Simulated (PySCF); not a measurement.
The numbers are results of PySCF with PBE-D3(BJ)/def2-TZVP // B3LYP-D3(BJ)/def2-SVP, not measurements. Isolated molecules, 0 K electronic values unless said otherwise. One relaxed conformer stands for a flexible species; it need not be the lowest. Excitations are Tamm–Dancoff values on a coarser integration grid. The basis has no diffuse functions, so Rydberg states are missing or too high.

Reference species: [Al(H)3(O(CH3)2)] (neutral, multiplicity 1).

- S1 excitation (TDA): 5.48 eV
- HOMO–LUMO gap: 5.39 eV
- S1 oscillator strength: 0.003

After one change: the S1 excitation (TDA) falls by 1.68 eV; the HOMO–LUMO gap drops by 1.59 eV; the S1 oscillator strength is nearly the same.

### Question
Which change was made? The new species is one of these.
(A) [Al(H)3(N(CH3)3)]
(B) [Al(H)3(pyridine)]
(C) [Al(H)3(CO)]
(D) [Al(H)3(H2O)]

### Answer
C, [Al(H)3(CO)]
